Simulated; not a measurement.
Reaction (redistribution): `[CH3][Cd][Br]` + `F[SiH]1CS1` → `[F][Cd][Br]` + `C[SiH]1CS1`

Gas-phase electronic energies from the program, PBE0-D4/def2-TZVP geometries. CCSD(T)/CBS is the MP2 limit (def2-TZVPP, def2-QZVPP) plus CCSD(T) − MP2 in def2-TZVPP, frozen cores. Functionals use def2-TZVPP. B3LYP here is the variant with VWN-RPA as its local correlation; programs differ in this. HSE06 is defined as in plane-wave codes. Elements past krypton have def2 core potentials. For Br, Cd outer-core shells are correlated without core-valence functions, which leaves a few kJ/mol of doubt a bond. Scalar relativity is left out up to krypton.

```tsv
level	ΔE (kcal/mol)	difference from CCSD(T)/CBS
LDA (SPW92)	22.8	2.3
PBE-D4	19.2	-1.3
revPBE-D4	17.9	-2.6
BLYP-D4	19.9	-0.6
r2SCAN-D4	20.5	0.0
PBE0-D4	19.8	-0.7
B3LYP-D4	20.6	0.1
r2SCANh-D4	20.8	0.3
r2SCAN0-D4	21.1	0.6
HSE06-D4	19.8	-0.7
CAM-B3LYP-D4	20.7	0.2
ωB97X-V	19.0	-1.5
ωB97M-V	20.5	0.0
B2PLYP	22.1	1.6
PBE-QIDH	21.6	1.1
PBE	19.7	-0.8
revPBE	18.9	-1.6
BLYP	20.8	0.3
r2SCAN	20.7	0.2
PBE0	20.2	-0.3
B3LYP	21.3	0.8
r2SCANh	21.0	0.5
HSE06	20.2	-0.3
BHLYP	21.4	0.9
CAM-B3LYP	21.1	0.6
LC-ωPBE	17.6	-2.9
RPA@PBE/def2-TZVPP	22.3	1.8
HF/def2-SVP	14.8	-5.7
MP2/def2-SVP	20.3	-0.2
CCSD/def2-SVP	18.0	-2.5
CCSD(T)/def2-SVP	18.3	-2.2
HF/def2-TZVPP	19.3	-1.2
MP2/def2-TZVPP	25.3	4.8
SCS-MP2/def2-TZVPP	23.9	3.4
CCSD(T)/def2-TZVPP	22.8	2.3
HF/def2-QZVPP	18.3	-2.2
MP2/def2-QZVPP	23.6	3.1
SCS-MP2/def2-QZVPP	22.3	1.8
HF/CBS(def2)	18.2	-2.3
MP2/CBS(def2)	23.0	2.5
CCSD(T)/CBS	20.5	0
```

Largest T1 diagnostic among the species: 0.014.

Leaving LDA and LC-ωPBE aside and taking each functional with its dispersion term where it has one, the values spread over 4.2 kcal/mol, from revPBE-D4 to B2PLYP. LDA lies +3.1 kcal/mol from PBE without D4. In def2-TZVPP, CCSD(T) changes the Hartree–Fock value by +3.5 kcal/mol (the triples alone add +0.4 kcal/mol) and MP2 changes it by +6.0 kcal/mol. At CCSD(T), def2-SVP lies −2.2 kcal/mol from the extrapolated value and def2-TZVPP +2.3 kcal/mol.

CCSD(T)/CBS has its own doubt, a few kJ/mol and more with outer-core shells, so smaller differences from it don't rank the levels.

Wall-clock times of runs on species here (3 to 10 atoms): HSE06-D4/def2-TZVPP single point, 1.4 s on 2 threads; PBE-D4/def2-TZVPP single point (4 runs), 0.85 to 4.1 s each on 2 to 4 threads; CAM-B3LYP-D4/def2-TZVPP single point (4 runs), 1.1 to 6 s each on 2 to 4 threads; r2SCANh-D4/def2-TZVPP single point (4 runs), 1.8 to 9 s each on 2 to 4 threads; wB97M-V/def2-TZVPP single point (4 runs), 3.3 to 20 s each on 2 to 4 threads; PBE0-D4/def2-TZVP vibrational analysis (4 runs), 14 s to 3.3 min each on 2 to 4 threads. They ran on various Arm Neoverse and Intel Xeon processors (where recorded). Some hosts were shared, so the times are rough. The program was a development build.
